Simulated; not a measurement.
Reactions of `C=C([SiH3])CCl`.

Program: an electronic-structure code. Geometries: PBE0-D4/def2-TZVP. ΔE: electronic, gas phase. CCSD(T)/CBS is the MP2 limit (def2-TZVPP, def2-QZVPP) plus CCSD(T) − MP2 in def2-TZVPP, frozen cores. This one scheme is used for every species. Each species was taken in one conformer, which may not be the lowest.

Order these by ΔE at CCSD(T)/CBS, lowest first. (Best estimate.)
A. `C=C([SiH3])CCl` + `C1=C[SiH2]1` → `ClCC1=C[SiH2]1` + `C=C[SiH3]`
B. `C=C([SiH3])CCl` + `O[Si]1(Cl)CO1` → `[SiH3]O[Si]1(Cl)CO1` + `C=CCCl`
C. `C=C([SiH3])CCl` + `CO[SiH](N)F` → `CO[Si](N)(F)[SiH3]` + `C=CCCl`
D. `C=C([SiH3])CCl` + `COB(C)O` → `COB(C)O[SiH3]` + `C=CCCl`
E. `C=C([SiH3])CCl` → `C=CCCl` + `[SiH2]`
F. `C=C([SiH3])CCl` → `C[Si]1(Cl)CC1`

F (-161.4 kJ/mol), B (-105.2 kJ/mol), D (-90.5 kJ/mol), A (-3.9 kJ/mol), C (+6.9 kJ/mol), E (+233.5 kJ/mol).

Largest T1 diagnostic: 0.014, for `[SiH2]`.

Wall times of runs on species here: PBE0-D4/def2-TZVP vibrational analysis (8 runs), 0.9 s to 2.6 min each. They ran on 2 to 4 threads of various Arm Neoverse and Intel Xeon processors (where recorded). Some shared hosts; development build.
